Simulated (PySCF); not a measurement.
CoO (SMILES [O]=[Co]), quartet, at a GFN2-xTB geometry (such geometries of metal compounds can be far from the true shape).

Here is a job for PySCF.
```python
from pyscf import gto, scf, dft

mol = gto.M(
    atom='''
Co   -0.000000   -0.000000   -0.352245
O     0.000000    0.000000    1.188828
''',
    basis='aug-cc-pvtz',
    charge=0,
    spin=3,
    verbose=4,
)

mf = dft.UKS(mol)
mf.xc = 'camb3lyp'
mf = mf.density_fit(auxbasis='def2-universal-jkfit')
mf.kernel()
```

**Question.** Predict the Mulliken (on the basis functions themselves) charges in atom order from DF-CAMB3LYP/aug-cc-pVTZ (PySCF).

**Answer.** Co1 0.61, O2 -0.61

**Question.** Give the dipole moment at the level DF-CAMB3LYP/aug-cc-pVTZ.

**Answer.** 5.21 D

**Question.** What nuclear repulsion energy does DF-CAMB3LYP/aug-cc-pVTZ give?

**Answer.** 74.1706 Eh

**Question.** Estimate the total energy that DF-CAMB3LYP/aug-cc-pVTZ returns for this input.

**Answer.** -1458.038431 Ha

These values belong to the state on which the SCF converged, which isn't shown to be the lowest.
